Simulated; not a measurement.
All-electron atom: Ra I in [Xe] 4f14 5d10 6s1 6p6 7s2 6d1 (not the ground configuration).

Method: Dirac Kohn-Sham, PBEsol, spin-unpolarised, spherical densities, point nucleus; open shells fill j = l - 1/2 first; computed with a radial shooting solver on a logarithmic mesh with Libxc functionals.

Energy parts (hartree):
part                       energy
total                 -25042.6496
kinetic                30037.9885
electron-nucleus      -64081.8978
Hartree                 9436.3203
exchange-correlation    -435.0606

Orbitals (lengths in bohr, moments of r in powers of bohr; r(max) is where P^2 peaks; r(90%) holds 90 % of the orbital's charge):
orbital	occ.	eigenvalue (hartree)	r(max)	r(90%)	<1/r>
1s1/2	2	-3821.712	0.008771	0.0268	113.8
2s1/2	2	-701.7453	0.05187	0.0953	28.48
2p1/2	2	-675.5884	0.03743	0.0829	28.39
2p3/2	4	-562.5810	0.04586	0.0957	21.64
3s1/2	2	-174.1524	0.1462	0.232	10.40
3p1/2	2	-162.3074	0.1357	0.224	10.30
3p3/2	4	-136.5845	0.1525	0.248	8.521
3d3/2	4	-117.5637	0.1177	0.223	8.425
3d5/2	6	-112.2309	0.1223	0.229	8.051
4s1/2	2	-42.83189	0.3264	0.493	4.444
4p1/2	2	-37.57871	0.3229	0.498	4.332
4p3/2	4	-31.02635	0.3563	0.548	3.718
4d3/2	4	-22.58316	0.3450	0.561	3.533
4d5/2	6	-21.36657	0.3548	0.577	3.402
4f5/2	6	-10.31108	0.3058	0.602	3.112
4f7/2	8	-10.00856	0.3101	0.610	3.063
5s1/2	2	-9.03847	0.6894	1.04	1.930
5p1/2	2	-7.08495	0.7139	1.10	1.815
5p3/2	4	-5.64238	0.7867	1.21	1.591
5d3/2	4	-2.81143	0.8674	1.43	1.356
5d5/2	6	-2.60579	0.8925	1.48	1.308
6s1/2	1	-1.39617	1.508	2.35	0.7979
6p1/2	2	-0.86527	1.667	2.70	0.6974
6p3/2	4	-0.64251	1.865	3.06	0.6082
6d3/2	1	-0.09012	2.687	5.53	0.3659
6d5/2	0	-0.07732	2.818	5.85	0.3464
7s1/2	2	-0.14181	3.849	6.41	0.2844
7p1/2	0	-0.05571	4.845	8.55	0.2170
7p3/2	0	-0.03769	5.479	9.86	0.1888

The highest occupied level is 6d3/2 at -2.452 eV. The density falls to 0.001 e/bohr^3 at r = 5.59 bohr.

Timing: the calculation behind this needed 0.23 s on one thread (processor not recorded).
